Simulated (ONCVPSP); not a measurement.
## Building the ONCV potential for plutonium (PBE, scalar-relativistic).

* Element: plutonium (Pu)
* Generator: ONCVPSP 4.0.1
* Type: optimised norm-conserving Vanderbilt (ONCV)
* Functional: PBE
* Relativity: scalar-relativistic
* Frozen core: [Xe] 4f14 5d10
* Valence charge: 16
* Reference configuration: 5f6 6s2 6p6 7s2
* Partial waves: 6s+7s: rc 2.70 bohr, ncon 3, nbas 6, qcut 4 1/bohr, 2 projectors; 6p: rc 1.90 bohr, ncon 4, nbas 7, qcut 4.2 1/bohr, 2 projectors, debl 3.3 Ha; d scattering state at 0.11 Ha: rc 2.60 bohr, ncon 4, nbas 7, qcut 4.2 1/bohr, 2 projectors, debl 4 Ha; 5f: rc 1.20 bohr, ncon 4, nbas 7, qcut 9 1/bohr, 2 projectors, debl 3.1 Ha
* Local potential: polynomial inside 0.85 bohr (lpopt 4, dvloc0 0 Ha)
* Core correction: polynomial model core, fcfact 0.7

In the d channel the program set the typed energies aside and used 0.050, 4.050 Ha.

All-electron outer shells of the reference configuration (PBE, scalar-relativistic, ld1.x):

```csv
shell,level (eV),outermost node (bohr),outermost maximum (bohr)
6s,-49.01,0.75,1.29
6p,-22.38,0.85,1.56
7s,-3.85,1.69,3.47
5f,-1.97,0.42,0.99
```

Calculated quality:

```json
{
 "Cutoffs needed": "124 Ha and 146 Ha (the cutoffs (Ha) at which the residual kinetic energy of the hardest occupied pseudo-wave falls to 1 and 0.1 mHa per electron)",
 "Ghost test": "ghosts flagged at negative energy: s at -259.9 eV, p at -86.4 eV; GHOST(+) flagged for d at 41.4 eV; a true bound ghost makes a file unfit for plane-wave use",
 "Configuration tests": "1 of 4 tests not solved or not reliable",
 "rms error of d²Exc/dni dnj": "5.92 mHa without and 2.01 mHa with the model core"
}
```

Generation and tests took about 8.1 s on one core of a shared server CPU.
